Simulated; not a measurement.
Two members of one family (Series GeH3X), computed with an electronic-structure code in the gas phase. The two geometries come from different levels. A negative affinity means that the extra electron isn't bound at that geometry and level; within about 0.2 eV of zero the sign isn't settled. Binding counts from free atoms in the multiplicity of their measured ground term, without zero-point energy. A dash marks a value that wasn't run or was left out as unsound. The structures are stationary points that may keep the symmetry of their start. Remarks come from the PBE and PBE0 runs and from stability tests at other levels; not every state was tested. A HOMO above zero means that the electron is unbound at that level and held by the basis, or that self-interaction error raises the level; the energy of removing that electron tells which.

First: Ge(SH)H3 (singlet, charge 0, r2SCAN-D4/def2-TZVP geometry).

Cartesian coordinates in Å:
```
Ge 0.183 0.456 0.260
S -1.259 -0.890 -0.772
H -0.365 -1.876 -0.956
H -0.622 1.717 0.579
H 1.363 0.787 -0.662
H 0.699 -0.195 1.550
```

| level | HOMO (eV) | LUMO (eV) | gap (eV) | vertical EA (eV) | binding per atom (eV) |
| --- | --- | --- | --- | --- | --- |
| PBE-D4/def2-SVP | -5.89 | -0.58 | 5.31 | – | 2.67 |
| PBE-D4/def2-TZVPD | -6.13 | -1.14 | 4.99 | -0.69 | 2.69 |
| r2SCAN-D4/def2-TZVPD | -6.39 | -0.73 | 5.66 | -0.85 | 2.72 |
| r2SCAN0-D4/def2-TZVP | -7.50 | 0.18 | 7.68 | – | 2.69 |
| BHLYP-D4/def2-TZVP | -8.41 | 0.91 | 9.31 | – | 2.66 |

Remarks: HOMO above zero (-1 doublet).

Second: Ge(NCO)H3 (singlet, charge 0, r2SCAN-D4/def2-SVP geometry).

Cartesian coordinates in Å:
```
Ge -0.465 -0.583 0.780
N 0.119 0.306 -0.695
C 0.790 1.013 -1.400
O 1.412 1.692 -2.129
H 0.686 -1.448 1.303
H -1.645 -1.440 0.324
H -0.897 0.459 1.817
```

Q: What does the change do? Estimate second minus first.

A: 
```
               level  Δ HOMO (eV)  Δ LUMO (eV)  Δ gap (eV)  Δ vertical EA (eV)  Δ binding per atom (eV)
     PBE-D4/def2-SVP        -0.94         0.10        1.04                   –                     1.41
   PBE-D4/def2-TZVPD        -0.91         0.15        1.05               -0.04                     1.35
r2SCAN-D4/def2-TZVPD        -0.94         0.19        1.13               -0.03                     1.19
r2SCAN0-D4/def2-TZVP        -1.11         0.14        1.26                   –                     1.09
  BHLYP-D4/def2-TZVP        -1.27        -0.01        1.26                   –                     1.04
```

Remarks: HOMO above zero (-1 doublet).

Time and hardware: 18 timed runs behind this (inputs of 6 to 7 atoms) needed 0.4 to 12 s of wall time each (median 1.6 s), on 4 threads of Intel Xeon Platinum 8259CL or Intel Xeon Platinum 8581C. Among them: PBE-D4/def2-SVP single point (2 runs, 6 to 7 atoms), 0.4 to 0.45 s each; BHLYP-D4/def2-TZVP single point (2 runs, 6 to 7 atoms), 0.85 to 1.9 s each; r2SCAN0-D4/def2-TZVP single point (2 runs, 6 to 7 atoms), 1.4 to 1.9 s each; r2SCAN-D4/def2-TZVPD single point (4 runs, 6 to 7 atoms), 1.4 to 12 s each; r2SCAN-D4/def2-TZVP relaxation (6 atoms), 9.5 s; r2SCAN-D4/def2-SVP relaxation (7 atoms), 10 s. The times give a sense of scale, and aren't a controlled comparison. The hosts were shared with other jobs. The program was a development build.
